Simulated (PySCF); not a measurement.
C₇H₁₂.
Cartesian coordinates in Å at the GFN2-xTB level; atoms count from 1:
```xyz
19
C7H12 angstrom
C      1.5061   -2.3064    0.2487
C      1.1089   -1.0964   -0.0476
C      1.2739    0.1069   -0.8718
C      0.1863    0.0219    0.1906
C      0.3709    0.8370    1.4539
C     -1.2502   -0.1286   -0.2819
C     -1.8351    1.1774   -0.8121
H      1.0219   -2.8863    1.0188
H      2.3332   -2.7759   -0.2613
H      2.1255    0.7476   -0.6885
H      0.9846    0.0628   -1.9128
H      0.0825    1.8744    1.2941
H      1.4120    0.8150    1.7681
H     -0.2374    0.4281    2.2591
H     -1.8613   -0.4942    0.5474
H     -1.2827   -0.8826   -1.0721
H     -1.8786    1.9301   -0.0294
H     -2.8442    1.0150   -1.1839
H     -1.2262    1.5631   -1.6268
```

The closed-shell SCF was solved with PySCF and density fitting under several settings on one GFN2-xTB geometry (grid level 2 and gas phase unless stated).

```json
{"settings": "PBE0/pcSseg-1", "basis functions": "179", "SCF cycles": "13", "E (Eh)": "-273.5338", "HOMO (eV)": "-7.37", "LUMO (eV)": "0.42", "dipole (D)": "0.52"}
{"settings": "PBE0/def2-SVPD", "basis functions": "236", "SCF cycles": "13", "E (Eh)": "-273.3893", "HOMO (eV)": "-7.40", "LUMO (eV)": "0.32", "dipole (D)": "0.53"}
{"settings": "KT2/cc-pVDZ, fitting basis def2-universal-jkfit, level shift 0.2 Eh", "basis functions": "158", "SCF cycles": "10", "E (Eh)": "-278.7702", "HOMO (eV)": "-6.08", "LUMO (eV)": "-0.43", "dipole (D)": "0.52"}
```

Task: Estimate the row for these settings: BLYP/ANO-RCC-VDZP, grid level 3, level shift 0.3 Eh.

Result: 
```csv
settings,basis functions,SCF cycles,E (Eh),HOMO (eV),LUMO (eV),dipole (D)
"BLYP/ANO-RCC-VDZP, grid level 3, level shift 0.3 Eh",158,12,-273.8178,-5.87,-0.30,0.53
```

Task: Over all rows, what range does the HOMO–LUMO gap span?

Result: From 5.57 eV (BLYP/ANO-RCC-VDZP, grid level 3, level shift 0.3 Eh) to 7.79 eV (PBE0/pcSseg-1). The functional of the narrowest has no exact exchange, that of the widest 25 % exact exchange.

Task: Compare two rows with the functional PBE0: PBE0/pcSseg-1 and PBE0/def2-SVPD. Which energy is lower, and by how much?

Result: PBE0/pcSseg-1 (179 functions) lies 0.1445 Eh or 91 kcal/mol below PBE0/def2-SVPD (236 functions). The smaller set gives the lower energy; the two sets aren't nested, so the variational bound doesn't order them by size.

Cycle counts include a coarse-grid stage where the run had one. KT2 was designed for NMR shieldings or shifts; total energies of different functionals aren't comparable. ANO-RCC sets were contracted for a scalar-relativistic Hamiltonian, but ran non-relativistically here.

One conformer stands for the species.

Cost: 4 timed runs behind this (inputs of 19 atoms) took 29 to 96 s of wall time each, on one thread of Arm Neoverse V1 (where recorded). Of these: KT2/cc-pVDZ NMR shielding, 29 s; PBE0/pcSseg-1 NMR shielding, 40 s; TDDFT PBE0/def2-SVPD, 46 s. This isn't a like-for-like benchmark. Some hosts were shared with other jobs, which can slow a run.
